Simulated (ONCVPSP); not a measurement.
## What one change does to a pseudopotential (actinium (Ac), ONCV)

* Element: Ac
* Generator: ONCVPSP 4.0.1
* Type: optimised norm-conserving Vanderbilt (ONCV)
* Functional: PBE
* Relativity: scalar-relativistic
* Frozen core: [Xe] 4f14 5d10
* Valence charge: 11
* Reference configuration: 6s2 6p6 6d1 7s1 (charge +1)
* Partial waves: 6s+7s: rc 2.65 bohr, ncon 4, nbas 7, qcut 3.4 1/bohr, 2 projectors; 6p: rc 3.35 bohr, ncon 4, nbas 7, qcut 4.7 1/bohr, 2 projectors, debl 0.5 Ha; 6d: rc 2.85 bohr, ncon 4, nbas 7, qcut 3.2 1/bohr, 2 projectors, debl 3.6 Ha; f scattering state at 0.04 Ha: rc 3.30 bohr, ncon 4, nbas 8, qcut 3.2 1/bohr, 2 projectors, debl 1 Ha
* Local potential: polynomial inside 1.65 bohr (lpopt 4, dvloc0 4 Ha)
* Core correction: none

In the p channel the program set the typed energies aside and used -0.951, 0.050 Ha. In the f channel the program set the typed energies aside and used -0.206, 0.794 Ha.

All-electron outer shells of the reference configuration (PBE, scalar-relativistic, ld1.x):

```csv
shell,level (eV),outermost node (bohr),outermost maximum (bohr)
6s,-46.37,0.84,1.45
6p,-25.87,0.95,1.75
7s,-8.67,1.89,3.57
6d,-7.45,1.17,2.55
```

Change: local potential polynomial inside 2.55 bohr (lpopt 2, dvloc0 6 Ha).

Cutoffs: the cutoffs (Ha) at which the residual kinetic energy of the hardest occupied pseudo-wave falls to 1 and 0.1 mHa per electron; they do not see the model core or the augmentation charge, which bear on the density cutoff. Errors are all-electron minus pseudo energies relative to the spin-unpolarised reference configuration.

**Question.** Predict the effect on cutoff, ghosts and configuration errors.

**Answer.** The potential gets neither clearly harder nor softer (5.6 Ha and 18 Ha → 5.6 Ha and 18 Ha); the errors of the 4 common tests hardly move; the range in which the d phases agree widens (upper end 1.6 → at the end of the scan); neither file shows a bound ghost.

| quantity | base | changed |
| --- | --- | --- |
| cutoff, loose | 5.6 Ha | 5.6 Ha |
| cutoff, tight | 18 Ha | 18 Ha |
| bound ghosts | none | none |
| GHOST(+) flags under 300 eV | none | none |
| error for 6s2 6p6 6d1 7s2, meV [ΔE -6.26 eV] | +1.0 | +1.0 |
| error for 6s2 6p6 6d1 7s0, meV [ΔE 11.25 eV] | -3.2 | -3.2 |
| error for 6s2 6p6 6d0 7s0, meV [ΔE 28.33 eV] | +13 | +13 |
| error for 6s2 6p6 6d2 7s0, meV [ΔE 1.30 eV] | -12 | -13 |
| s: phases at 2.68 bohr within 0.05 rad from the reference energy up to (Ha; the scan ends near 5) | 2.8 | 3.7 |
| p: phases at 3.41 bohr within 0.05 rad from the reference energy up to (Ha; the scan ends near 5) | 2.2 | 2.5 |
| d: phases at 2.90 bohr within 0.05 rad from the reference energy up to (Ha; the scan ends near 5) | 1.6 | to the end of the scan |
| f: phases at 3.35 bohr within 0.05 rad from the reference energy up to (Ha; the scan ends near 5) | 2.1 | 1.9 |

Base: The cutoffs count occupied waves only; projector 2 of the f channel, the hardest unoccupied one, needs 31 Ha at the loose tolerance. Changed file: The cutoffs count occupied waves only; projector 2 of the f channel, the hardest unoccupied one, needs 31 Ha at the loose tolerance.

Timing: of two timed runs behind this, the shorter took 8.3 s of wall time and the longer 8.6 s, on one thread (processor not recorded).
